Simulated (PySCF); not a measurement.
Isomers of C3H3FN2S, one GFN2-xTB conformer each. Single-point energies are computed at PBE0/pcSseg-1 (PySCF, gas phase, no added dispersion term), electronic only.

Question: Rank them by PBE0/pcSseg-1 energy, lowest first (kJ/mol).
A. `Cc1nsnc1F`
B. `[F:1][CH2:2][c:3]1[n:4][cH:5][s:6][n:7]1` with F1–C2–C3–N4 86°
C. `Nc1csnc1F`

Answer: A (0.0), C (1.1), B (6.3).

Neighbours about 10 kJ/mol apart or less (Cc1nsnc1F and Nc1csnc1F; Nc1csnc1F and FCc1ncsn1) can change places with a better method, another conformer or zero-point energy. GFN2-xTB itself gives, in the same order: 0.0, 39.5, 16.9. Both levels put the same isomer lowest; measured from each level's own lowest isomer, the values differ by up to 38.4 kJ/mol (Nc1csnc1F: 39.5 against 1.1).

Q: Which frontier levels, dipoles and rotational constants go with these structures?

A: 
| SMILES | HOMO (eV, PBE0/pcSseg-1) | LUMO (eV) | dipole (D) | A, B, C (MHz) |
| --- | --- | --- | --- | --- |
| Cc1nsnc1F | -7.82 | -1.58 | 1.65 | 3718, 2311, 1438 |
| Nc1csnc1F | -6.43 | -0.77 | 4.05 | 3829, 2212, 1403 |
| FCc1ncsn1 | -8.39 | -1.67 | 2.76 | 6113, 1487, 1294 |

Cost: 3 timed runs behind this (PBE0/pcSseg-1 NMR shielding; inputs of 10 atoms) needed 10 to 24 s of wall time each, on one thread of Arm Neoverse V2 or Intel Xeon Platinum 8259CL (where recorded). Some hosts were shared, so the times are rough.
